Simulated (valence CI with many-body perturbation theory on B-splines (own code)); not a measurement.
**At LXXI: key properties**

Calculated by valence CI with perturbative core correlation (CI+MBPT): five valence electrons over a frozen Dirac-Fock core [Ne], a basis of 11 s, 11 p, 10 d, 8 f, 5 g, 2 h functions for each j, with the one-electron correlation potential Σ1, the two-electron term Σ2, the three-electron term Σ3, Breit, model QED; selected CI, second order for the rest, scaled by the run's own slope (own B-spline code, finite nucleus).

The last digits are not significant, and no measured levels were compared; by estimate large intervals hold to a few tenths of a per cent, small ones and those within an open d or f shell to about a per cent. Among the levels kept, up to 3200 cm⁻¹ of a level comes from second order outside the variational space, and about a tenth of that is noise between levels of different J, which matters for small intervals.

Levels are named by their leading jj configuration (3d3/2^4 stands for four electrons in 3d with j = 3/2), which in mixed levels can hold well under half, so a name can repeat and another be missing.

Rates and lifetimes use the calculated energies. Strong lines usually hold to 10 to 20 %, long lifetimes can be off by a factor of two.

Task: What is the ground level?

Result: (3s^2 3p1/2^2 3p3/2) J=3/2, composition 49 % 3s²3p³ ²P° + 27 % 3s²3p³ ²D° + 24 % 3s²3p³ ⁴S°, g = 1.328.

Task: Where does the other parity begin?

Result: At (3s^2 3p1/2^2 3d3/2) J=3/2, 274.8 eV.

Task: What is the ionisation energy?

Result: 8478.7 eV; NIST lists 8480 ± 60 eV (theoretical).

Task: How well does LS coupling describe the low levels?

Result: Among the lowest 20 levels the leading LS term, summed over configurations, holds 54 % on average. For single configurations the figures are 52 % in LS and 93 % in jj coupling. Terms mix most in the J = 3/2 level at 956.9 eV, where the leading one holds 29 %.

Task: Name the longest-lived excited levels whose lifetime is computed, and their main decay.

Result: (3s^2 3p1/2 3p3/2 3d5/2) J=9/2 at 1121.1 eV lives 13.2 ns, mostly by E2 to (3s^2 3p1/2^2 3d5/2) J=5/2; (3s^2 3p1/2 3p3/2^2) J=5/2 at 694.0 eV lives 582 ps, mostly by E1 to (3s^2 3p1/2^2 3d3/2) J=3/2; (3s^2 3p1/2 3p3/2^2) J=1/2 at 712.5 eV lives 581 ps, mostly by M1 to (3s^2 3p1/2^2 3p3/2) J=3/2.

Time and hardware: the calculation behind this took 2.6 min of wall time on one thread of Arm Neoverse V1. The host was shared with other jobs.
